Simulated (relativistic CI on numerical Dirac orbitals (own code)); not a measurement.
**Cf48+: q coefficients and field-shift factors**

Computed by Dirac-Coulomb-Breit CI, KLI orbitals optimised for each configuration, derivatives by finite differences, unscaled Slater integrals, QED left out (own radial code, finite nucleus).

Configuration list (outside the closed core [Ar] 3d10 4p6 4d10): 4s2 4f4, 4s2 4f3 5s, 4s2 4f3 5p, 4s2 4f2 5s2, 4s 4f5, 4f4 5s2. Levels of other configurations are missing.

With x = (α/α₀)² − 1 an excitation energy changes as ω = ω₀ + qx; K = 2q/ω₀ is the relative enhancement. Terms are leading LS components, so labels can repeat. The field-shift factor is F = δν/δ⟨r²⟩ for the transition from the lowest level.

Lowest level 4s2 4f4 5I_4.

```
       Level  ω₀ (cm⁻¹)  q (cm⁻¹)       K  F (GHz/fm²)
4s2 4f4 3F_2      54191     -6290  -0.232        0.795
4s2 4f4 5I_5     131418    151600    2.31         21.8
4s2 4f4 5I_4     163989    141300    1.72         21.5
4s2 4f4 3P_0     164090      3090  0.0377         5.26
4s2 4f4 3K_6     175040    157800     1.8           24
4s2 4f4 5F_1     175285    148400    1.69         22.6
4s2 4f4 3L_7     184701    147500     1.6         23.1
4s2 4f4 3G_3     189498    146500    1.55         22.9
4s2 4f4 3M_8     190420    141100    1.48         22.7
4s2 4f4 5G_2     193939    146600    1.51           23
4s2 4f4 5G_3     200702    148400    1.48         23.4
4s2 4f4 3P_2     211343    154100    1.46         24.4
4s2 4f4 3G_5     230391    152600    1.32         24.9
```

At this charge energies of transitions that change n are usually good to better than 1 %, and those within a shell (Δn = 0) to a few per cent.
